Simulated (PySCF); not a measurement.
methyl chloride (CH3Cl), singlet, at a GFN2-xTB geometry; PySCF with PBE0/aug-cc-pVDZ, IEF-PCM(2-propanol).

The PySCF input:
```python
from pyscf import gto, scf, dft, solvent

mol = gto.Mole()
mol.atom = '''
    C    -0.001492    0.046936   -1.121829
    Cl    0.000870   -0.027357    0.653867
    H    -0.032176    1.090666   -1.418473
    H     0.905540   -0.427399   -1.483233
    H    -0.879195   -0.479816   -1.483053
'''
mol.basis = 'aug-cc-pvdz'
mol.charge = 0
mol.spin = 0
mol.verbose = 4
mol.build()

mf = dft.RKS(mol)
mf.xc = 'pbe0'
mf = mf.PCM()
mf.with_solvent.method = 'IEF-PCM'
mf.with_solvent.eps = 19.264
mf.with_solvent.lebedev_order = 41
mf.kernel()
```

It wrote (shortened):

```
PySCF version 2.14.0

[INPUT] verbose = 4
[INPUT] num. atoms = 5
[INPUT] num. electrons = 26
[INPUT] charge = 0
[INPUT] spin (= nelec alpha-beta = 2S) = 0
[INPUT] symmetry False subgroup None
[INPUT] Mole.unit = angstrom
[INPUT] Symbol           X                Y                Z      unit          X                Y                Z       unit  Magmom
[INPUT]  1 C     -0.001492000000   0.046936000000  -1.121829000000 AA   -0.002819471378   0.088696185383  -2.119949568595 Bohr   0.0
[INPUT]  2 Cl     0.000870000000  -0.027357000000   0.653867000000 AA    0.001644061728  -0.051697237590   1.235629551891 Bohr   0.0
[INPUT]  3 H     -0.032176000000   1.090666000000  -1.418473000000 AA   -0.060803827784   2.061060033375  -2.680525485090 Bohr   0.0
[INPUT]  4 H      0.905540000000  -0.427399000000  -1.483233000000 AA    1.711222594839  -0.807667055913  -2.802904148917 Bohr   0.0
[INPUT]  5 H     -0.879195000000  -0.479816000000  -1.483053000000 AA   -1.661437760087  -0.906720830184  -2.802563998215 Bohr   0.0

nuclear repulsion = 51.4948529272994
number of shells = 31
number of NR pGTOs = 118
number of NR cGTOs = 77
basis = aug-cc-pvdz
ecp = {}

******** <class 'pyscf.solvent._attach_solvent.PCMRKS'> ********
method = PCMRKS
initial guess = minao
damping factor = 0
level_shift factor = 0
DIIS = <class 'pyscf.scf.diis.CDIIS'>
diis_start_cycle = 1
diis_space = 8
diis_damp = 0
SCF conv_tol = 1e-09
SCF conv_tol_grad = None
SCF max_cycles = 50
direct_scf = True
direct_scf_tol = 1e-13
XC library pyscf.dft.libxc version 7.1.2
    S. Lehtola, C. Steigemann, M. J. T. Oliveira, and M. A. L. Marques,  SoftwareX 7, 1–5 (2018)
XC functionals = pbe0
    C. Adamo and V. Barone,  J. Chem. Phys. 110, 6158 (1999)
    M. Ernzerhof and G. E. Scuseria,  J. Chem. Phys. 110, 5029 (1999)
radial grids:
    Treutler-Ahlrichs [JCP 102, 346 (1995); DOI:10.1063/1.469408] (M4) radial grids

becke partition: Becke, JCP 88, 2547 (1988); DOI:10.1063/1.454033
pruning grids: <function nwchem_prune>
grids dens level: 3
symmetrized grids: False
atomic radii adjust function: <function treutler_atomic_radii_adjust>
small_rho_cutoff = 0
******** <class 'pyscf.solvent.pcm.PCM'> (In testing) ********

WARN: PCM is an experimental feature. It is still in testing.
Features and APIs may be changed in the future.

lebedev_order = 41 (590 grids per sphere)
eps = 19.264
frozen = False
Set gradient conv threshold to 3.16228e-05
Initial guess from minao.
tot grids = 62424
PCM E_diel = -0.000158054964471578
Solvent Energy = -0.000158054964471578
init E= -499.912586876305
  HOMO = -0.341774216061225  LUMO = -0.031490936616188  gap/eV = 8.44324
PCM E_diel = -0.00612843030805592
Solvent Energy = -0.00612843030805592
cycle= 1 E= -499.913473173451  delta_E= -0.000886  |g|= 0.144  |ddm|= 2.36
  HOMO = -0.288821917551018  LUMO = 0.00663402048865347  gap/eV = 8.03977
PCM E_diel = -0.00385408912806267
Solvent Energy = -0.00385408912806267
cycle= 2 E= -499.916871997232  delta_E= -0.0034  |g|= 0.106  |ddm|= 0.293
  HOMO = -0.31571689338292  LUMO = 0.00411356851959921  gap/eV = 8.70303
PCM E_diel = -0.00493604886260168
Solvent Energy = -0.00493604886260168
cycle= 3 E= -499.91996965601  delta_E= -0.0031  |g|= 0.0158  |ddm|= 0.119
  HOMO = -0.31496453318784  LUMO = 0.00381385359463504  gap/eV = 8.67440
PCM E_diel = -0.00480432422601135
Solvent Energy = -0.00480432422601135
cycle= 4 E= -499.92002225349  delta_E= -5.26e-05  |g|= 0.00751  |ddm|= 0.017
  HOMO = -0.314797887123595  LUMO = 0.00404293269405409  gap/eV = 8.67610
PCM E_diel = -0.00484447076074108
Solvent Energy = -0.00484447076074108
cycle= 5 E= -499.92003619164  delta_E= -1.39e-05  |g|= 0.00134  |ddm|= 0.00653
  HOMO = -0.314967047458244  LUMO = 0.0040130180458573  gap/eV = 8.67989
PCM E_diel = -0.0048413241754319
Solvent Energy = -0.0048413241754319
cycle= 6 E= -499.920036676685  delta_E= -4.85e-07  |g|= 0.000171  |ddm|= 0.00144
  HOMO = -0.314952632060112  LUMO = 0.00401657227994079  gap/eV = 8.67959
PCM E_diel = -0.00484321452620852
Solvent Energy = -0.00484321452620852
cycle= 7 E= -499.920036685666  delta_E= -8.98e-09  |g|= 1.73e-05  |ddm|= 0.000219
  HOMO = -0.314952067142731  LUMO = 0.00401687291643027  gap/eV = 8.67959
PCM E_diel = -0.00484306161001279
Solvent Energy = -0.00484306161001279
cycle= 8 E= -499.920036685759  delta_E= -9.38e-11  |g|= 2.3e-06  |ddm|= 2.92e-05
  HOMO = -0.314952588494446  LUMO = 0.00401693873633802  gap/eV = 8.67960
PCM E_diel = -0.0048431221380733
Solvent Energy = -0.0048431221380733
Extra cycle  E= -499.92003668576  delta_E= -7.96e-13  |g|= 2.47e-06  |ddm|= 5.03e-06
converged SCF energy = -499.92003668576
```
